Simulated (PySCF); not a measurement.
(H2In-mu-NHMe)2, C2H12In2N2.
Bonds: In1–N4, In1–N9, N4–C5, N4–In6, In6–N9, N9–C10. Hydrogens: H2, H3 on In1; H11 on N4; H12, H13, H14 on C5; H7, H8 on In6; H15 on N9; H16, H17, H18 on C10.

Method used: PySCF, PBE0-D3(BJ)/def2-SVP geometry optimisation, gas phase, def2 core potentials past Kr.

Give the optimised bond lengths and angles.

| bond | length (Å) |
| --- | --- |
| In1–H2 and 3 like bonds | 1.729 |
| In1–N4 and 3 like bonds | 2.235 |
| N4–C5, N9–C10 | 1.461 |
| N4–H11, N9–H15 | 1.021 |
| C5–H12 and 5 like bonds | 1.103 |

Bonds in one row agree within 0.01 Å and their mean is given. A selection of angles:
| angle | degrees |
| --- | --- |
| H2–In1–H3 | 130.4 |
| H2–In1–N4 | 108.2 |
| N4–In1–N9 | 84.9 |
| In1–N4–C5 | 116.7 |
| In1–N4–In6 | 95.0 |
| In1–N4–H11 | 109.0 |
| C5–N4–H11 | 109.1 |
| N4–C5–H12 | 112.5 |
| N4–C5–H14 | 109.9 |
| H12–C5–H13 | 107.5 |
| N4–In6–H8 | 108.8 |
| N9–C10–H17 | 112.5 |

Dihedral angles: N9–In1–N4–C5 -120° (anticlinal); N4–In1–N9–In6 -3° (synperiplanar); In1–N4–In6–N9 -3° (synperiplanar); N4–In6–N9–In1 3° (synperiplanar).

All 4 In–N bonds measure 2.234 to 2.236 Å. N4 (nitrogen bonded to C, 2 In and H) has angles from 95.0° to 116.7°. In1 (indium bonded to 2 N and 2 H) has angles from 84.9° to 130.4°.

Point group: C2v (tolerance 0.08 Å). PBE0-D3(BJ)/def2-SVP frequencies: not computed here. The numbers are those of one conformer.

Timing: the PBE0-D3(BJ)/def2-SVP geometry optimisation behind this (18 atoms in its input) needed 4.4 min of wall time on one thread of Intel Xeon 6975P-C, with a peak memory of 0.72 GiB. The host was shared with other jobs.
